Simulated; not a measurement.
Ba XLV, configuration [Ne] 3s2 (the NIST ground configuration). All-electron calculation, non-relativistic Kohn-Sham, exchange-only r2SCAN, spin-polarised, spherical densities, point nucleus; meta-GGA in the generalised Kohn-Sham scheme; relativity is left out, which matters for an element this heavy. Program: a radial shooting solver on a logarithmic mesh with Libxc functionals.

Radial electron density D(r) = 4 pi r^2 rho(r):

```
   r/bohr * D(r) (the largest magnitude, 80.5, reaches the edge; | marks zero)
0.0008982 |*
 0.001115 |*
 0.001395 | *
 0.001731 |  *
 0.002148 |   *
 0.002666 |     *
 0.003336 |       *
  0.00414 |           *
 0.005138 |               *
 0.006377 |                    *
 0.007978 |                           *
 0.009901 |                                  *
  0.01229 |                                        *
  0.01537 |                                             *
  0.01908 |                                               *
  0.02368 |                                             *
  0.02939 |                                         *
  0.03677 |                                      *
  0.04563 |                                       *
  0.05664 |                                             *
  0.07029 |                                                     *
  0.08794 |                                                      *
   0.1091 |                                            *
   0.1355 |                            *
   0.1681 |              *
   0.2103 |        *
    0.261 |       *
    0.324 |    *
   0.4053 | *
    0.503 *
   0.6243 *
   0.7748 *
```

D(r) has 2 maxima, at r = 0.0191, 0.0812 bohr, and minima at 0.0395 bohr, inside which lie 2.10 electrons.

Run time: the calculation behind this took 0.05 s on one thread of Arm Neoverse V2. The host was shared, so the time is rough.
